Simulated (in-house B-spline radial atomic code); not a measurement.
Orbital energies and mean radii along the 9-electron series, configuration [He] 2s2 2p5. The effective charge is n√(-2ε), a non-relativistic measure. Computed with a radial B-spline atomic code at the basis-set limit: Dirac-Hartree-Fock, average of the configuration, finite nuclei.

```json
{"ion": "At76+", "Z": "85", "energy of 2p1/2 (Eh)": "-896.05", "mean radius of 2p1/2 (bohr)": "0.050896", "energy of 2s1/2 (Eh)": "-915.73", "mean radius of 2s1/2 (bohr)": "0.06236", "energy of 2p3/2 (Eh)": "-796.08", "mean radius of 2p3/2 (bohr)": "0.059666", "energy of 1s1/2 (Eh)": "-3835.06", "mean radius of 1s1/2 (bohr)": "0.015263", "effective charge of 2p1/2": "84.666"}
{"ion": "Rn77+", "Z": "86", "energy of 2p1/2 (Eh)": "?", "mean radius of 2p1/2 (bohr)": "?", "energy of 2s1/2 (Eh)": "?", "mean radius of 2s1/2 (bohr)": "?", "energy of 2p3/2 (Eh)": "?", "mean radius of 2p3/2 (bohr)": "?", "energy of 1s1/2 (Eh)": "?", "mean radius of 1s1/2 (bohr)": "?", "effective charge of 2p1/2": "?"}
{"ion": "Fr78+", "Z": "87", "energy of 2p1/2 (Eh)": "-949.47", "mean radius of 2p1/2 (bohr)": "0.049102", "energy of 2s1/2 (Eh)": "-969.93", "mean radius of 2s1/2 (bohr)": "0.060316", "energy of 2p3/2 (Eh)": "-837.69", "mean radius of 2p3/2 (bohr)": "0.058126", "energy of 1s1/2 (Eh)": "-4048.05", "mean radius of 1s1/2 (bohr)": "0.014778", "effective charge of 2p1/2": "87.154"}
{"ion": "Ra79+", "Z": "88", "energy of 2p1/2 (Eh)": "-977.05", "mean radius of 2p1/2 (bohr)": "0.04823", "energy of 2s1/2 (Eh)": "-997.91", "mean radius of 2s1/2 (bohr)": "0.059322", "energy of 2p3/2 (Eh)": "-858.92", "mean radius of 2p3/2 (bohr)": "0.057382", "energy of 1s1/2 (Eh)": "-4157.68", "mean radius of 1s1/2 (bohr)": "0.014541", "effective charge of 2p1/2": "88.41"}
{"ion": "Ac80+", "Z": "89", "energy of 2p1/2 (Eh)": "?", "mean radius of 2p1/2 (bohr)": "?", "energy of 2s1/2 (Eh)": "?", "mean radius of 2s1/2 (bohr)": "?", "energy of 2p3/2 (Eh)": "?", "mean radius of 2p3/2 (bohr)": "?", "energy of 1s1/2 (Eh)": "?", "mean radius of 1s1/2 (bohr)": "?", "effective charge of 2p1/2": "?"}
{"ion": "Th81+", "Z": "90", "energy of 2p1/2 (Eh)": "-1034.01", "mean radius of 2p1/2 (bohr)": "0.046532", "energy of 2s1/2 (Eh)": "-1055.68", "mean radius of 2s1/2 (bohr)": "0.057389", "energy of 2p3/2 (Eh)": "-902.23", "mean radius of 2p3/2 (bohr)": "0.055945", "energy of 1s1/2 (Eh)": "-4383.3", "mean radius of 1s1/2 (bohr)": "0.014081", "effective charge of 2p1/2": "90.951"}
{"ion": "Pa82+", "Z": "91", "energy of 2p1/2 (Eh)": "-1063.43", "mean radius of 2p1/2 (bohr)": "0.045705", "energy of 2s1/2 (Eh)": "-1085.54", "mean radius of 2s1/2 (bohr)": "0.056447", "energy of 2p3/2 (Eh)": "-924.31", "mean radius of 2p3/2 (bohr)": "0.05525", "energy of 1s1/2 (Eh)": "-4499.59", "mean radius of 1s1/2 (bohr)": "0.013856", "effective charge of 2p1/2": "92.236"}
```

Task: Fill in the row of Rn77+.

Result: energy of 2p1/2 (Eh): -922.48; mean radius of 2p1/2 (bohr): 0.049991; energy of 2s1/2 (Eh): -942.53; mean radius of 2s1/2 (bohr): 0.061328; energy of 2p3/2 (Eh): -816.75; mean radius of 2p3/2 (bohr): 0.058887; energy of 1s1/2 (Eh): -3940.47; mean radius of 1s1/2 (bohr): 0.015019; effective charge of 2p1/2: 85.906.

Task: Fill in the row of Ac80+.

Result: energy of 2p1/2 (Eh): -1005.23; mean radius of 2p1/2 (bohr): 0.047374; energy of 2s1/2 (Eh): -1026.51; mean radius of 2s1/2 (bohr): 0.058346; energy of 2p3/2 (Eh): -880.43; mean radius of 2p3/2 (bohr): 0.056655; energy of 1s1/2 (Eh): -4269.52; mean radius of 1s1/2 (bohr): 0.014309; effective charge of 2p1/2: 89.676.

Task: How does the screening of 2p1/2 change?

Result: Z less the effective charge goes from 0.33 at Z = 85 to -1.24 at Z = 91.

Run times: 7 timed runs behind this took 0.3 to 0.7 s of wall time each (median 0.41 s), on one thread (processor not recorded).
